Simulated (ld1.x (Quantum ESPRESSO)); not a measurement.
## Scattering properties, ultrasoft potential for lanthanum

La, ultrasoft, made with ld1.x (Quantum ESPRESSO) 7.5 (Wu–Cohen, scalar-relativistic). Core [Kr] 4d10, reference 4f0 5s2 5p6 5d1 6s1.75 6p0.25. Waves: 5s (bound): rcut 2.20, rcutus 2.55 bohr; 6s (bound): rcut 2.20, rcutus 2.55 bohr; 5p (bound): rcut 2.55, rcutus 3.05 bohr; 6p (bound): rcut 2.55, rcutus 3.05 bohr; 5d (bound): rcut 2.85, rcutus 3.65 bohr; 5d channel at 3.15 Ry: rcut 2.85, rcutus 3.65 bohr; 4f (bound, empty): rcut 0.90, rcutus 1.10 bohr; 4f channel at 5.07 Ry: rcut 0.90, rcutus 1.10 bohr. Local part: all-electron potential smoothed inside 1.30 bohr (lloc = -1). Core correction: a·sin(br)/r model core inside 1.05 bohr. Augmentation charge: PSQ, inside the norm-conserving radii.

The phase is arctan(r·u′/u) with u = r·R(r), unwrapped; energies in Ry, scanned from -5 to 5 Ry. A pole is an energy at which the radial function vanishes at the test radius. The pseudo phase is shifted by a multiple of π to meet the all-electron one at the reference energy, and phase errors are pseudo minus all-electron; the curves can meet again beyond the range given. Levels narrower than the energy grid can be missing from the lists of poles.

| channel | radius (bohr) | reference energy (Ry) | poles, all-electron | poles, pseudo | unbroken range about the reference energy with phases within 0.05 rad | phase error 1 Ry above the reference energy (rad) |
| --- | --- | --- | --- | --- | --- | --- |
| s | 3.96 | -0.28 | -2.87, 0.77, 4.98 | -2.87, 0.78 | below 2.3 | +0.001 |
| p | 3.96 | -0.11 | -1.64, 1.51 | -1.64, 3.12 | -0.3 to 0.0 | +0.492 |
| d | 3.96 | -0.24 | 0.02, 2.91 | 0.02, 2.90, 4.91 | below 0.9 | -0.027 |
| f | 3.96 | -0.34 | -0.33, 1.80, 4.99 | -0.33, 1.80, 4.99 | the whole range | +0.000 |

Note: ghost state, extra bound levels that the all-electron valence spectrum of the same l lacks: s at -86.2 eV (p not tested). A true bound ghost makes a file unfit for plane-wave use. Its overlap operator is not positive definite in a basis up to 400 Ry (lowest eigenvalue p -0.50), so the file is unfit for use: the generalised eigenproblem breaks down once the basis is large enough, and its test numbers describe a broken file.

Phases in the f channel:

```
E (Ry)  all-electron  pseudo
 -5.00         1.461   1.461
 -4.48         1.455   1.455
 -3.96         1.448   1.448
 -3.44         1.440   1.440
 -2.92         1.430   1.430
 -2.40         1.417   1.417
 -1.88         1.399   1.399
 -1.36         1.374   1.374
 -0.84         1.332   1.332
 -0.32        -1.652  -1.652
  0.20        -2.008  -2.008
  0.72        -3.010  -3.009
  1.24        -4.471  -4.471
  1.76        -4.702  -4.702
  2.28        -4.831  -4.831
  2.80        -5.071  -5.071
  3.32        -7.009  -7.006
  3.84        -7.665  -7.665
  4.36        -7.784  -7.784
  4.88        -7.844  -7.844
```

Cost: the calculation behind this took 1.7 s (wall time) on one thread (processor not recorded).
